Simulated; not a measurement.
Results of a calculation; reference values are marked as such.
Species: Cr IV. Configuration: [Ar] 3d3. Code: a radial shooting solver on a logarithmic mesh with Libxc functionals. Model: scalar-relativistic Kohn-Sham, SOGGA, spin-unpolarised, spherical densities, finite nucleus; Fermi nuclear charge, rms radius 3.6452 fm.

Local quantities along the radius. ELF = 1/(1 + alpha^2) is the electron localisation function; alpha = (tau - tau_W)/tau_unif compares the Pauli kinetic energy density with that of the uniform gas. tau is taken from the large components.

```
   r/bohr * ELF (the largest magnitude, 1, reaches the edge; | marks zero)
 0.003821 |                                                      *
 0.004858 |                                                      *
 0.006176 |                                                      *
 0.007851 |                                                      *
 0.009981 |                                                      *
  0.01269 |                                                      *
  0.01613 |                                                      *
   0.0205 |                                                      *
  0.02607 |                                                      *
  0.03314 |                                                     *
  0.04212 |                                                    *
  0.05355 |                                               *
  0.06808 |                                 *
  0.08654 |                 *
   0.1109 |               *
    0.141 |                          *
   0.1792 |                                        *
   0.2278 |                                             *
   0.2896 |                                          *
   0.3682 |                     *
   0.4681 |       *
    0.595 |                     *
   0.7564 |                                         *
   0.9616 |                                           *
    1.222 |                                     *
    1.554 |                   *
    1.976 |    *
    2.511 |*
    3.193 *
    4.059 *
```

On this mesh the ELF has minima near r = 0.098, 0.47 bohr, which separate the shells, and maxima near 0.23 (0.83), 0.85 (0.81).

Run time: the calculation behind this took 0.1 s (wall time) on one thread (processor not recorded).
